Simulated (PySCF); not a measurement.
ClCs (SMILES [Cl][Cs]), singlet, geometry from GFN2-xTB (such geometries of metal compounds can be far from the true shape) (all electrons, no relativity), with bond 2-1 at 1.3 times its length.

PySCF was given this input:
```python
from pyscf import gto, scf, dft

mol = gto.Mole()
mol.atom = '''
    Cs   -0.00000000   -0.00000000   -0.68024263
    Cl    0.00000000    0.00000000    3.06509328
'''
mol.basis = '3-21g'
mol.verbose = 4
mol.build()

mf = dft.RKS(mol)
mf.xc = 'pbe'
mf.kernel()
```

What does this run give for the total energy, dipole moment, number of basis functions, HOMO-LUMO gap, HOMO energy, Mulliken (on the basis functions themselves) charges in atom order?


```json
{
 "total_energy": "-7990.0330 Eh",
 "dipole_moment": "15.44 D",
 "number_of_basis_functions": "48",
 "HOMO-LUMO gap": "0.92 eV",
 "HOMO energy": "-2.78 eV",
 "Mulliken (on the basis functions themselves) charges in atom order": "Cs1 0.83, Cl2 -0.83"
}
```
